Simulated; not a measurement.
Two isomers of CH8OSSi2: A = `C[SiH](S)O[SiH3]`, B = `C[Si](O)([SiH3])S`.

Gas-phase electronic energies from the program, PBE0-D4/def2-TZVP geometries. CCSD(T)/CBS is the MP2 limit (def2-TZVPP, def2-QZVPP) plus CCSD(T) − MP2 in def2-TZVPP, frozen cores. Functionals use def2-TZVPP. B3LYP here is the variant with VWN-RPA as its local correlation; programs differ in this. Each species was taken in one conformer, which may not be the lowest.

A:

```xyz
13

C    -0.0465   -1.8424   -0.9917
Si   -0.1307   -0.8004    0.5392
S    -2.1724   -0.1889    0.7424
O     0.8625    0.4947    0.4180
Si    0.8193    2.0728   -0.0274
H     0.9867   -2.1395   -1.1866
H    -0.6504   -2.7457   -0.8798
H    -0.4118   -1.2889   -1.8603
H     0.2877   -1.5394    1.7538
H    -2.0080    0.3218    1.9742
H     0.2201    2.2220   -1.3792
H     0.0265    2.8661    0.9465
H     2.2171    2.5677   -0.0491
```

B:

```xyz
13

C     1.166    0.832   -1.195
Si    0.374   -0.167    0.164
O     0.858   -1.746    0.154
Si   -1.961   -0.240    0.049
S     0.985    0.825    1.970
H     0.962    0.375   -2.166
H     2.251    0.882   -1.063
H     0.777    1.853   -1.205
H     1.766   -1.923    0.409
H    -2.434   -1.033   -1.118
H    -2.489    1.145   -0.073
H    -2.505   -0.848    1.294
H     0.251    0.045    2.781
```

**Question.** Which is lower in electronic energy at CCSD(T)/CBS, and by how much? (An estimate is asked.)

**Answer.** The calculation gave: A, by 25.7 kcal/mol.

**Question.** Give E(B) − E(A) in kcal/mol with PBE0-D4, ωB97M-V, B3LYP-D4, MP2/def2-TZVPP, CCSD(T)/def2-TZVPP, r2SCAN-D4, HF/def2-TZVPP. (An estimate is asked.)

**Answer.** The program gave: PBE0-D4 21.3, ωB97M-V 26.1, B3LYP-D4 25.4, MP2/def2-TZVPP 27.2, CCSD(T)/def2-TZVPP 25.8, r2SCAN-D4 24.0, HF/def2-TZVPP 32.5. None reverses the order clearly.

Largest T1 diagnostic: 0.012.

From PBE to PBE0 (25 % exact exchange), in def2-TZVPP and without D4, E(B) − E(A) moves by +2.3 kcal/mol. In def2-TZVPP, CCSD(T) changes the Hartree–Fock value by −6.7 kcal/mol (the triples alone add −1.0 kcal/mol) and MP2 changes it by −5.3 kcal/mol.

Wall-clock times of runs on species here (13 atoms): PBE0-D4/def2-TZVPP single point (2 runs), 4.1 to 6.5 s each; r2SCAN-D4/def2-TZVPP single point (2 runs), 6 to 8.5 s each; B3LYP-D4/def2-TZVPP single point (2 runs), 7 to 10 s each; MP2/def2-QZVPP single point (2 runs), 30 to 42 s each; PBE0-D4/def2-TZVP relaxation (2 runs), 40 s to 6.5 min each; CCSD(T)/def2-TZVPP single point (2 runs), 4.6 to 6.6 min each. They ran on 4 threads of Arm Neoverse V1 or Arm Neoverse V2. The hosts were shared with other jobs. The program was a development build.
